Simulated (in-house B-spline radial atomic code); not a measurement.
Ionisation energies along the 30-electron series, configuration [Ar] 3d10 4s2, as differences of self-consistent energies. NIST's values go from ground level to ground level; the uncertainty of those that are theory runs from under 0.1 % in few-electron ions to several per cent in heavy many-electron ones. Computed with a B-spline radial code for spherical atoms: non-relativistic Hartree-Fock, average of the configuration, point nuclei.

This level leaves out relativity, spin-orbit splitting included, which matters for heavy ions.

```csv
ion,configuration after,ionisation energy (eV),IE/(q+1)² (eV),-ε less Coulomb ΔSCF (eV),tabulated value (eV),tabulated kind,computed minus tabulated (eV)
At55+,[Ar] 3d10 4s1,3283.8,1.0471,0.21794,3573,tabulated theory,-289
Rn56+,[Ar] 3d10 4s1,?,?,?,?,tabulated theory,?
Fr57+,[Ar] 3d10 4s1,3500.8,1.0407,0.21851,3828,tabulated theory,-327
Ra58+,[Ar] 3d10 4s1,3611.8,1.0376,0.21878,3959,tabulated theory,-347
Ac59+,[Ar] 3d10 4s1,?,?,?,?,tabulated theory,?
Th60+,[Ar] 3d10 4s1,3839.0,1.0317,0.21931,4230,tabulated theory,-391
Pa61+,[Ar] 3d10 4s1,3955.2,1.0289,0.21956,4370,tabulated theory,-415
U62+,[Ar] 3d10 4s1,?,?,?,?,tabulated theory,?
Np63+,[Ar] 3d10 4s1,4192.6,1.0236,0.22006,4658,tabulated theory,-465
Pu64+,[Ar] 3d10 4s1,4313.8,1.021,0.2203,4807,tabulated theory,-493
Am65+,[Ar] 3d10 4s1,4436.8,1.0186,0.22054,4960,tabulated theory,-523
```

(1) Fill in the row of Rn56+.

(2) Fill in the row of Ac59+.

(3) Fill in the row of U62+.

## Answers

(1) ionisation energy (eV): 3391.4; IE/(q+1)² (eV): 1.0438; -ε less Coulomb ΔSCF (eV): 0.21823; tabulated value (eV): 3699; computed minus tabulated (eV): -308.

(2) ionisation energy (eV): 3724.6; IE/(q+1)² (eV): 1.0346; -ε less Coulomb ΔSCF (eV): 0.21905; tabulated value (eV): 4093; computed minus tabulated (eV): -368.

(3) ionisation energy (eV): 4073.0; IE/(q+1)² (eV): 1.0262; -ε less Coulomb ΔSCF (eV): 0.21981; tabulated value (eV): 4513; computed minus tabulated (eV): -440.

Timing: 22 timed runs behind this took 0.03 to 0.07 s of wall time each (median 0.06 s), on one thread (processor not recorded).
